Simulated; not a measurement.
Computed with an electronic-structure code on PBE0-D4/def2-TZVP structures; ΔE is electronic, products minus reactants. CCSD(T)/CBS is the MP2 limit (def2-TZVPP, def2-QZVPP) plus CCSD(T) − MP2 in def2-TZVPP, frozen cores. Functionals use def2-TZVPP. def2 core potentials past Kr. For I, Sn outer-core shells are correlated without core-valence functions, which leaves a few kJ/mol of doubt a bond. Each species was taken in one conformer, which may not be the lowest.

Reaction (ligand exchange at the Sn–I bond): `[Cl][Sn]([Cl])([Cl])[I]` + tert-butylamine → `CC(C)(C)[NH][Sn]([Cl])([Cl])[Cl]` + HI

CCSD(T)/CBS gives +88.2 kJ/mol.

**Question.** Another level gave +87.7 kJ/mol. Which?
A. MP2/def2-TZVPP
B. PBE/def2-TZVPP
C. revPBE/def2-TZVPP
D. ωB97M-V/def2-TZVPP

**Answer.** D. ωB97M-V 87.7, MP2/def2-TZVPP 80.6, revPBE 107.5, PBE 100.8 kJ/mol.

Largest T1 diagnostic among the species: 0.011.

Leaving LDA and LC-ωPBE aside and taking each functional with its dispersion term where it has one, the values, not all of them listed here, spread over 11.2 kJ/mol, from B97M-V to BHLYP-D4. LDA lies −16.3 kJ/mol from PBE without D4. In def2-TZVPP, CCSD(T) changes the Hartree–Fock value by −37.1 kJ/mol (the triples alone add −4.9 kJ/mol) and MP2 changes it by −31.7 kJ/mol. From PBE to PBE0 (25 % exact exchange), in def2-TZVPP and without D4, ΔE moves by +3.1 kJ/mol.

CCSD(T)/CBS has its own doubt, a few kJ/mol and more with outer-core shells, so smaller differences from it don't rank the levels.

Wall-clock times of runs on species here (2 to 16 atoms): CCSD(T)/def2-QZVPP single point, 2.6 s on 2 threads; PBE0-D4/def2-TZVP vibrational analysis (3 runs), 3.6 s to 5.1 min each on 2 to 4 threads. The processor was Arm Neoverse V1 (where recorded). Some hosts were shared with other jobs. The program was a development build.
